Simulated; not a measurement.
Calculated with an electronic-structure code (gas phase, PBE0-D4/def2-TZVP geometries, no zero-point term in ΔE). CBS: MP2 limit from def2 TZ/QZ plus the TZ coupled-cluster correction, frozen cores. This one scheme is used for every species. Functionals use def2-TZVPP. B3LYP here is the variant with VWN-RPA as its local correlation; programs differ in this. def2 core potentials past Kr. For Te outer-core shells are correlated without core-valence functions, which leaves a few kJ/mol of doubt a bond. Each species was taken in one conformer, which may not be the lowest.

Reaction (formal exchange of groups at a Te–Al bond): `[CH3][AlH][Te][SiH3]` + `C=N` → `N=C[Te][SiH3]` + `[CH3][AlH2]`

`[CH3][AlH][Te][SiH3]`:

```xyz
11

C    -0.034   -1.188    1.307
Al    1.254   -1.206   -0.154
Te    1.251    0.524   -2.002
Si   -0.703    1.754   -1.059
H    -0.640   -2.101    1.279
H     0.492   -1.190    2.268
H    -0.714   -0.335    1.296
H     2.385   -2.308   -0.279
H    -0.412    2.263    0.305
H    -0.973    2.901   -1.961
H    -1.907    0.886   -0.998
```

`C=N`:

Z-matrix (Å, degrees):
```
C
N 1 1.261
H 1 1.096 2 124.9
H 1 1.092 2 118.8 3 -180.0
H 2 1.021 1 111.0 3 -0.0
```

`N=C[Te][SiH3]`:

```xyz
9

N     1.568    0.744   -1.035
C     1.609    0.880    0.209
Te    0.270    0.219    1.746
Si   -1.418   -0.721    0.175
H     0.763    0.224   -1.381
H     2.450    1.417    0.656
H    -0.732   -1.552   -0.850
H    -2.326   -1.559    0.993
H    -2.183    0.349   -0.513
```

`[CH3][AlH2]`:

Z-matrix (Å, degrees):
```
C
Al 1 1.950
H 1 1.093 2 112.5
H 1 1.093 2 112.6 3 123.1
H 1 1.097 2 109.5 3 -118.4
H 2 1.590 1 120.6 3 29.8
H 2 1.590 1 120.6 3 -151.5
```

CCSD(T)/CBS gives +37.7 kcal/mol.

Question: Another level gave +34.6 kcal/mol. Which?
A. B3LYP/def2-TZVPP
B. CCSD/def2-TZVPP
C. B2PLYP/def2-TZVPP
D. PBE0/def2-TZVPP

Answer: A. B3LYP 34.6, PBE0 37.0, B2PLYP 35.9, CCSD/def2-TZVPP 38.5 kcal/mol.

Largest T1 diagnostic among the species: 0.014.

From PBE to PBE0 (25 % exact exchange), in def2-TZVPP and without D4, ΔE moves by +3.6 kcal/mol. In def2-TZVPP, CCSD(T) changes the Hartree–Fock value by −4.3 kcal/mol (the triples alone add −1.0 kcal/mol) and MP2 changes it by −3.5 kcal/mol.

CCSD(T)/CBS has its own doubt, a few kJ/mol and more with outer-core shells, so smaller differences from it don't rank the levels.

Wall-clock times of runs on species here (5 to 11 atoms): PBE0-D4/def2-TZVPP single point (4 runs), 0.8 to 5.5 s each on 2 to 4 threads; PBE0-D4/def2-TZVP relaxation (4 runs), 4.3 to 52 s each on 2 to 4 threads; PBE0-D4/def2-TZVP vibrational analysis (2 runs), 11 to 36 s each on 2 threads; CCSD(T)/def2-TZVPP single point (4 runs), 2.5 s to 4.3 min each on 2 to 4 threads. They ran on Arm Neoverse V1 or Arm Neoverse V2 (where recorded). Some hosts were shared, so the times are rough. The program was a development build.
